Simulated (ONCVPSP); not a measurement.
**Building the ONCV potential for americium (Am) (PBE, scalar-relativistic).**

ONCVPSP 4.0.1 input, shortened (lines: element, Z, core and valence counts, functional; n l f; lmax; l rc ep ncon nbas qcut; lloc lpopt rc5 dvloc0; l nproj debl; icmod fcfact rcfact), PBE, scalar-relativistic:

```
  Am 95.00   14    4        4      upf
    1    0    2.00
    2    0    2.00
    2    1    6.00
    3    0    2.00
    3    1    6.00
    3    2   10.00
    4    0    2.00
    4    1    6.00
    4    2   10.00
    4    3   14.00
    5    0    2.00
    5    1    6.00
    5    2   10.00
    5    3    6.00
    6    0    2.00
    6    1    6.00
    6    2    1.00
    7    0    1.00
    2
    0    2.20    0.00    4    9    5.60
    1    2.65    0.00    3    8    5.80
    2    3.35    0.00    4    9    4.70
    4    5    1.85    4.00
    0    2    1.30
    1    2    2.10
    2    2    1.00
    3    5.50    1.40
```

- Cutoffs needed: 11 Ha and 13 Ha (the cutoffs (Ha) at which the residual kinetic energy of the hardest occupied pseudo-wave falls to 1 and 0.1 mHa per electron)
- Ghost test: no bound ghost flagged; no localised positive-energy state flagged
- Largest excitation error: -147 meV (all-electron minus pseudo) for 6s2 6p6 6d0 7s0, out of 4 test configurations
- rms error of d²Exc/dni dnj: 6.71 mHa without and 0.87 mHa with the model core

Time and hardware: the ONCVPSP run behind this took 5.5 s of wall time on one thread (processor not recorded).
